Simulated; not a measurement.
Reactions of CH6AlNSi, SMILES `[AlH2][N]1C[SiH2]1`.

Gas-phase electronic energies from the program, PBE0-D4/def2-TZVP geometries. CCSD(T)/CBS is the MP2 limit (def2-TZVPP, def2-QZVPP) plus CCSD(T) − MP2 in def2-TZVPP, frozen cores. This one scheme is used for every species, atoms too. Double bonds are as drawn, so ΔE can hold a change between cis and trans. Functionals use def2-TZVPP. Open shells (•) are unrestricted, without spin–orbit coupling. Spin–orbit coupling would lower the free atoms: a little for Al, C, Si. One conformer a species, not always the lowest. Close contacts that the SMILES don't draw, and that count in the energies: Cl···B 2.18 Å in `[AlH2][BH]CCl`.

| reaction | HF/CBS(def2) (eV) | CCSD/CBS(def2) (eV) | PBE-D4 (eV) |
| --- | --- | --- | --- |
| `[AlH2][N]1C[SiH2]1` + `NC(O)=S` → `NC(=S)[O][AlH2]` + `C1N[SiH2]1` | 0.06 | 0.08 | 0.11 |
| `[AlH2][N]1C[SiH2]1` + `C[NH][AlH2]` → `C[N]([AlH2])[AlH2]` + `C1N[SiH2]1` | 0.45 | 0.35 | 0.31 |
| `[AlH2][N]1C[SiH2]1` + `CC(=N)O` → `C/C(O)=[N]\[AlH2]` + `C1N[SiH2]1` | 0.30 | 0.28 | 0.20 |
| `[AlH2][N]1C[SiH2]1` → Al• + C• + 6 H• + N• + Si• | 24.14 | 33.09 | 33.80 |
| `[AlH2][N]1C[SiH2]1` + `NC#C[SiH3]` → `[AlH2][NH]C#C[SiH3]` + `C1N[SiH2]1` | 0.10 | 0.07 | 0.06 |
| `[AlH2][N]1C[SiH2]1` → `[SiH3][N]1[CH2][AlH]1` | 0.38 | 0.33 | 0.34 |
| `[AlH2][N]1C[SiH2]1` + `N/C=C/C=O` → `N/[C]([AlH2])=C\C=O` + `C1N[SiH2]1` | 1.50 | 1.34 | 1.25 |
| `[AlH2][N]1C[SiH2]1` + `BCCl` → `[AlH2][BH]CCl` + `C1N[SiH2]1` | 1.82 | 1.51 | 1.21 |

Q: Give the CCSD(T)/CBS values in the same order. (Best estimate.)

A: the program gave: 0.08, 0.33, 0.28, 33.56, 0.07, 0.32, 1.32, 1.45 eV.

Largest T1 diagnostic: 0.018, for Al•.

Wall times of runs on species here (7 to 12 atoms): PBE-D4/def2-TZVPP single point (15 runs), 1.6 to 4.2 s each; MP2/def2-QZVPP single point (15 runs), 8.5 to 37 s each; PBE0-D4/def2-TZVP relaxation (15 runs), 13 s to 3.3 min each; PBE0-D4/def2-TZVP vibrational analysis (12 runs), 53 s to 3.5 min each. They ran on 2 to 4 threads of various Arm Neoverse and Intel Xeon processors (where recorded). Some hosts were shared, so the times are rough. The program was a development build.
